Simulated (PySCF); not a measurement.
Compound: C4H3F3N2S.
Atom-mapped SMILES: `[NH2:1][c:2]1[n:3][c:4]([C:5]([F:6])([F:7])[F:8])[cH:9][s:10]1` (hydrogens: H11, H12 on N1; H13 on C9)

Structure used (PBE0-D3(BJ)/def2-SVP), in Å, numbered top down from 1:
```
atom  x, y, z in Å
N1     2.7600    0.1127    0.2296
C2     1.4339    0.3133    0.0177
N3     0.5135   -0.5706    0.2615
C4    -0.7213   -0.0553    0.0008
C5    -1.9232   -0.9257    0.2172
F6    -1.9995   -1.3501    1.4782
F7    -1.8944   -2.0067   -0.5646
F8    -3.0483   -0.2570   -0.0571
C9    -0.7782    1.2273   -0.4550
S10    0.8276    1.8584   -0.5589
H11    3.0278   -0.8477    0.4049
H12    3.4314    0.6868   -0.2594
H13   -1.6501    1.8159   -0.7292
```

Computed at PBE0/pcSseg-1 (PySCF, non-relativistic), with Q(14N) = 0.02044 b, Q(33S) = −0.0678 b: N1, 14N (I = 1): χzz = -5.295 MHz, η = 0.160; N3, 14N (I = 1): χzz = -3.769 MHz, η = 0.400; S10, 33S (I = 3/2): χzz = -31.50 MHz, η = 0.809.

Problem. Where would the pure quadrupole (NQR) lines of 14N at N1 fall for the rigid, isolated species?

Solution. From ν± = (3/4)|χ|(1 ± η/3) and ν0 = |χ|η/2: ν+ 4.184 MHz, ν− 3.759 MHz, ν0 0.425 MHz (aniline-type nitrogen).

Problem. Where would the pure quadrupole (NQR) lines of 14N at N3 fall for the rigid, isolated species?

Solution. From ν± = (3/4)|χ|(1 ± η/3) and ν0 = |χ|η/2: ν+ 3.204 MHz, ν− 2.450 MHz, ν0 0.754 MHz (pyridine-type nitrogen).

Problem. Find the zero-field quadrupole resonance frequencies of 33S at S10.

Solution. From ν = (|χ|/2)√(1 + η²/3): ν = 17.39 MHz (thiophene-type sulfur).

In a crystal, neighbours and librations shift these lines. The small basis limits the accuracy of the gradients.

These values come from a run that also computed NMR shieldings. Time: 36 s of wall time. Hardware: one thread of an x86-64 server, no GPU, on a shared host.
